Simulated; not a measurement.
Ionisation ladder of berkelium, from Bk LVI to Bk LX. Each ion is in the ground configuration listed by NIST, and IE = E(next ion) - E(this ion). Calculated with a radial shooting solver on a logarithmic mesh with Libxc functionals: scalar-relativistic Kohn-Sham, r2SCAN, spin-polarised, spherical densities, finite nucleus; open shells are filled with parallel spins first (spin-orbit coupling, left out, can overturn this in heavy ions); meta-GGA in the generalised Kohn-Sham scheme; Fermi nuclear charge, rms radius 5.82 fm (estimated from 0.836 A^(1/3) + 0.57 fm).

| species | configuration | IE, Delta-SCF (eV) | -e(HOMO) (eV) | HOMO | IE, NIST (eV) | kind | error (eV) |
|---|---|---|---|---|---|---|---|
| Bk LVI | [Kr] 4d6 | 3417.7 | 3382.6 | 4d down | 3393 | theory | +24.7 |
| Bk LVII | [Kr] 4d5 | 3521.2 | 3484.8 | 4d up | 3469 | theory | +52.2 |
| Bk LVIII | [Kr] 4d4 | 3599.5 | 3563.0 | 4d up | 3630 | theory | -30.5 |
| Bk LIX | [Kr] 4d3 | 3678.0 | 3641.4 | 4d up | 3709 | theory | -31.0 |
| Bk LX | [Kr] 4d2 | 3756.6 | 3719.9 | 4d up | 3797 | theory | -40.4 |

Reference values: NIST Atomic Spectra Database (exp. = measured, semi-emp. = semi-empirical, theory = theoretical value adopted there). The ionisation energy per charge of the ion left behind rises most, in proportion, at Bk LVII ([Kr] 4d5), from 61.030 to 61.776 eV. Open shells are spherical and high-spin; term and fine-structure splittings are not resolved. Spin-orbit splitting is averaged out at the scalar-relativistic level.

Cost: 6 timed runs behind this took 0.15 to 3.1 s of wall time each (median 0.15 s), on one thread (processor not recorded).
